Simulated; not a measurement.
N+, 6 electrons, occupied as [He] 2s2 2p2. All-electron calculation, non-relativistic Kohn-Sham, TPSS, spin-unpolarised, spherical densities, point nucleus; meta-GGA in the generalised Kohn-Sham scheme. Program: a radial shooting solver on a logarithmic mesh with Libxc functionals.

Unscreened Slater integrals over Kohn-Sham orbitals (hartree).

\begin{tabular}{lr}
integral & value \\ \hline
F0(2p,2p) & 0.72000 \\
F2(2p,2p) & 0.32828 \\
F0(2p,2s) & 0.72331 \\
G1(2p,2s) & 0.44413 \\
F0(2p,1s) & 1.0262 \\
G1(2p,1s) & 0.10809 \\
F0(2s,2s) & 0.73138 \\
F0(2s,1s) & 1.0322 \\
G0(2s,1s) & 0.075842 \\
F0(1s,1s) & 4.1150 \\
\end{tabular}

Derived for the open shells (J is the average intra-shell exchange parameter used in DFT+U). 2p: J = F2/5 = 0.06566 hartree; in LS coupling 1D lies 6 F2/25 = 0.07879 hartree above 3P.

Time and hardware: the calculation behind this took 0.09 s (wall time) on one thread (processor not recorded).
